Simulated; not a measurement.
The lead ion Pb3+, configuration [Xe] 4f14 5d10 6s1.

Method: scalar-relativistic Kohn-Sham, revPBE, spin-polarised, spherical densities, point nucleus; open shells are filled with parallel spins first (spin-orbit coupling, left out, can overturn this in heavy ions); computed with a radial shooting solver on a logarithmic mesh with Libxc functionals.

Energy parts (eV):
| part | energy |
|---|---|
| total | -568185.14 |
| kinetic | 642458.42 |
| electron-nucleus | -1416614.34 |
| Hartree | 216475.95 |
| exchange-correlation | -10505.16 |

Orbitals (lengths in bohr, moments of r in powers of bohr; <r^-3> diverges for s and p1/2; r(max) is where P^2 peaks):
| orbital | occ. | eigenvalue (eV) | <r> | <r^4> | <r^-3> | r(max) |
|---|---|---|---|---|---|---|
| 1s up | 1 | -88169.54 | 0.01604 | 3.529e-07 | - | 0.009837 |
| 1s down | 1 | -88169.51 | 0.01604 | 3.529e-07 | - | 0.009837 |
| 2s up | 1 | -15793.51 | 0.06758 | 0.00005095 | - | 0.05713 |
| 2s down | 1 | -15793.50 | 0.06758 | 0.00005095 | - | 0.05713 |
| 2p up | 3 | -13547.65 | 0.06144 | 0.00004235 | 29570 | 0.04761 |
| 2p down | 3 | -13547.63 | 0.06144 | 0.00004235 | 29570 | 0.04761 |
| 3s up | 1 | -3813.102 | 0.1745 | 0.001828 | - | 0.1611 |
| 3s down | 1 | -3813.085 | 0.1745 | 0.001828 | - | 0.1611 |
| 3p up | 3 | -3169.306 | 0.1765 | 0.002043 | 6860 | 0.1613 |
| 3p down | 3 | -3169.289 | 0.1765 | 0.002043 | 6860 | 0.1613 |
| 3d up | 5 | -2513.704 | 0.1599 | 0.001568 | 832.6 | 0.1314 |
| 3d down | 5 | -2513.690 | 0.1599 | 0.001568 | 832.6 | 0.1314 |
| 4s up | 1 | -885.5585 | 0.3842 | 0.03991 | - | 0.3622 |
| 4s down | 1 | -885.5316 | 0.3842 | 0.03990 | - | 0.3622 |
| 4p up | 3 | -674.6361 | 0.4099 | 0.05369 | 1686 | 0.3824 |
| 4p down | 3 | -674.6048 | 0.4099 | 0.05368 | 1686 | 0.3824 |
| 4d up | 5 | -430.7650 | 0.4309 | 0.07221 | 181.0 | 0.3884 |
| 4d down | 5 | -430.7277 | 0.4309 | 0.07220 | 181.0 | 0.3884 |
| 5s up | 1 | -172.7399 | 0.8537 | 0.9584 | - | 0.7889 |
| 5s down | 1 | -172.6811 | 0.8534 | 0.9556 | - | 0.7890 |
| 4f up | 7 | -161.5285 | 0.4538 | 0.1190 | 36.71 | 0.3499 |
| 4f down | 7 | -161.4874 | 0.4538 | 0.1189 | 36.71 | 0.3499 |
| 5p up | 3 | -114.4419 | 0.9769 | 1.718 | 312.5 | 0.8821 |
| 5p down | 3 | -114.3407 | 0.9754 | 1.702 | 313.1 | 0.8821 |
| 5d up | 5 | -49.5534 | 1.279 | 5.906 | 21.63 | 1.071 |
| 5d down | 5 | -49.1621 | 1.270 | 5.727 | 21.97 | 1.068 |
| 6s up | 1 | -37.8379 | 2.091 | 34.66 | - | 1.879 |
| 6s down | 0 | -36.7823 | 2.098 | 35.27 | - | 1.874 |

The highest occupied level is 6s up at -37.838 eV. For comparison, the ionisation energy in NIST's Atomic Spectra Database is 42.333 eV (measured). In exact Kohn-Sham theory the highest level is minus the ionisation energy, but local and semilocal functionals leave it too shallow, through self-interaction and a potential that decays too fast; potentials with the right tail come closer. The density falls to 0.001 e/bohr^3 at r = 3.38 bohr. Spin moment in Bohr magnetons: 1.

The run behind this took 0.36 s on one thread (processor not recorded).
